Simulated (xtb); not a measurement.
Cl$_{3}$Si, charge +1, singlet, from a rough starting geometry (a state made from the parent by changing its charge); GFN2-xTB run with xtb.

Here is a job for xtb.
```
$ xtb mol.xyz --gfn 2 --chrg 1 --opt vtight --json

# file mol.xyz
4

Cl     1.87279098    -0.41004523    -0.04917925
Si     0.01826076    -0.01957377    -0.01437333
Cl    -1.33873243    -1.38852772    -0.03485262
Cl    -0.53977424     1.86617823     0.01352351
```

It wrote (shortened):

```
   ID    Z sym.   atoms
    1   17 Cl     1, 3, 4
    2   14 Si     2

           -------------------------------------------------
          |                Calculation Setup                |
           -------------------------------------------------

           -------------------------------------------------
          |                 G F N 2 - x T B                 |
           -------------------------------------------------

          ...................................................
          :                      SETUP                      :
          :.................................................:
          :  # basis functions                  40          :
          :  # atomic orbitals                  36          :
          :  # shells                           12          :
          :  # electrons                        24          :
          :  max. iterations                   250          :
          :  Hamiltonian                  GFN2-xTB          :
          :  restarted?                      false          :
          :  GBSA solvation                  false          :
          :  PC potential                    false          :
          :  electronic temp.          300.0000000     K    :
          :  accuracy                    1.0000000          :
          :  -> integral cutoff          0.2500000E+02      :
          :  -> integral neglect         0.1000000E-07      :
          :  -> SCF convergence          0.1000000E-05 Eh   :
          :  -> wf. convergence          0.1000000E-03 e    :
          :  Broyden damping             0.4000000          :
          :  net charge                          1          :
          :  unpaired electrons                  0          :
          ...................................................

 iter      E             dE          RMSdq      gap      omega  full diag
   1    -15.0663596 -0.150664E+02  0.158E+01    5.25       0.0  T
   2    -15.0777158 -0.113562E-01  0.101E+01    4.92       1.0  T
   3    -15.0700742  0.764164E-02  0.271E+00    4.10       1.0  T
   4    -15.0561611  0.139130E-01  0.219E+00    5.34       1.0  T
   5    -15.0830793 -0.269182E-01  0.905E-01    4.68       1.0  T
   6    -15.0831350 -0.556676E-04  0.227E-01    4.72       1.0  T
   7    -15.0831890 -0.539637E-04  0.176E-01    4.81       1.0  T
   8    -15.0831850  0.398412E-05  0.168E-01    4.73       1.0  T
   9    -15.0831939 -0.889459E-05  0.160E-01    4.73       1.0  T
  10    -15.0832850 -0.911002E-04  0.258E-02    4.77       1.9  T
  11    -15.0832791  0.590417E-05  0.444E-02    4.78       1.1  T
  12    -15.0832870 -0.791790E-05  0.268E-03    4.77      18.6  T
  13    -15.0832870  0.566816E-08  0.336E-03    4.77      14.9  T
  14    -15.0832870 -0.210175E-07  0.117E-03    4.77      42.7  T
  15    -15.0832870  0.338214E-08  0.119E-03    4.77      42.0  T
  16    -15.0832870 -0.423591E-08  0.186E-04    4.77     268.9  T
  17    -15.0832870  0.270539E-10  0.206E-04    4.77     242.2  T

   *** convergence criteria satisfied after 17 iterations ***

         :::::::::::::::::::::::::::::::::::::::::::::::::::::
         ::                     SUMMARY                     ::
         :::::::::::::::::::::::::::::::::::::::::::::::::::::
         :: total energy             -15.040789487674 Eh    ::
         :: gradient norm              0.037401562966 Eh/a0 ::
         :: HOMO-LUMO gap              4.771286275042 eV    ::
         ::.................................................::
         :: SCC energy               -15.083286229547 Eh    ::
         :: -> isotropic ES            0.119564011787 Eh    ::
         :: -> anisotropic ES         -0.011335916386 Eh    ::
         :: -> anisotropic XC         -0.014657683795 Eh    ::
         :: -> dispersion             -0.004116478268 Eh    ::
         :: repulsion energy           0.042496741873 Eh    ::
         :: add. restraining           0.000000000000 Eh    ::
[...]
 * total energy  :   -15.0407895 Eh     change       -0.1280611E-09 Eh
 * total energy  :   -15.0420069 Eh     change       -0.1217435E-02 Eh
 * total energy  :   -15.0420457 Eh     change       -0.3881446E-04 Eh
 * total energy  :   -15.0420466 Eh     change       -0.8948231E-06 Eh
 * total energy  :   -15.0420469 Eh     change       -0.2838676E-06 Eh
 * total energy  :   -15.0420469 Eh     change       -0.1427539E-08 Eh
   *** GEOMETRY OPTIMIZATION CONVERGED AFTER 6 ITERATIONS ***
         :: total energy             -15.042046918152 Eh    ::
[...]
         2        2.0000           -1.2475331             -33.9471
         3        2.0000           -1.2475287             -33.9470
         4        2.0000           -0.8828911             -24.0247
         5        2.0000           -0.7108983             -19.3445
         6        2.0000           -0.7108944             -19.3444
         7        2.0000           -0.6826515             -18.5759
         8        2.0000           -0.6621090             -18.0169
         9        2.0000           -0.6621007             -18.0167
        10        2.0000           -0.6606390             -17.9769
        11        2.0000           -0.6606381             -17.9769
        12        2.0000           -0.6492362             -17.6666 (HOMO)
        13                         -0.4743358             -12.9073 (LUMO)
        14                         -0.4238988             -11.5349
        15                         -0.3401739              -9.2566
        16                         -0.3401503              -9.2560
        17                         -0.2565221              -6.9803
        18                         -0.2565133              -6.9801
        19                         -0.2124245              -5.7804
        20                         -0.2113819              -5.7520
        21                         -0.2113793              -5.7519
        22                         -0.2059833              -5.6051
        23                         -0.2042183              -5.5571
       ...                                ...                  ...
        36                          0.7895210              21.4840
      -------------------------------------------------------------
                  HL-Gap            0.1749004 Eh            4.7593 eV
             Fermi-level           -0.5617860 Eh          -15.2870 eV

     #   Z          covCN         q      C6AA      α(0)
     1  17 Cl       0.810     0.166    94.253    14.852
     2  14 Si       2.418     0.502   176.068    28.943
     3  17 Cl       0.810     0.166    94.254    14.852
     4  17 Cl       0.810     0.166    94.255    14.852

 Mol. C6AA /au·bohr⁶  :       1758.655665
 Mol. C8AA /au·bohr⁸  :      88101.378263
 Mol. α(0) /au        :         73.497893

Wiberg/Mayer (AO) data.
largest (>0.10) Wiberg bond orders for each atom

 ---------------------------------------------------------------------------
     #   Z sym  total        # sym  WBO       # sym  WBO       # sym  WBO
 ---------------------------------------------------------------------------
     1  17 Cl   1.750 --     2 Si   1.530     3 Cl   0.110     4 Cl   0.110
     2  14 Si   4.589 --     1 Cl   1.530     3 Cl   1.530     4 Cl   1.529
     3  17 Cl   1.750 --     2 Si   1.530     1 Cl   0.110     4 Cl   0.110
     4  17 Cl   1.750 --     2 Si   1.529     1 Cl   0.110     3 Cl   0.110
 ---------------------------------------------------------------------------

Topologies differ in total number of bonds
Writing topology from bond orders to xtbtopo.mol

molecular dipole:
                 x           y           z       tot (Debye)
 q only:        0.006       0.022      -0.035
   full:        0.006       0.022      -0.034       0.105
molecular quadrupole (traceless):
                xx          xy          yy          xz          yz          zz
 q only:        1.673       0.001       1.671      -0.049       0.086      -3.344
  q+dip:        3.162       0.002       3.158      -0.093       0.163      -6.320
   full:        1.801       0.001       1.798      -0.053       0.092      -3.599

optimized geometry written to: xtbopt.xyz

           -------------------------------------------------
          | TOTAL ENERGY              -15.042046918152 Eh   |
          | GRADIENT NORM               0.001137579930 Eh/α |
          | HOMO-LUMO GAP               4.759283297237 eV   |
           -------------------------------------------------

normal termination of xtb
```
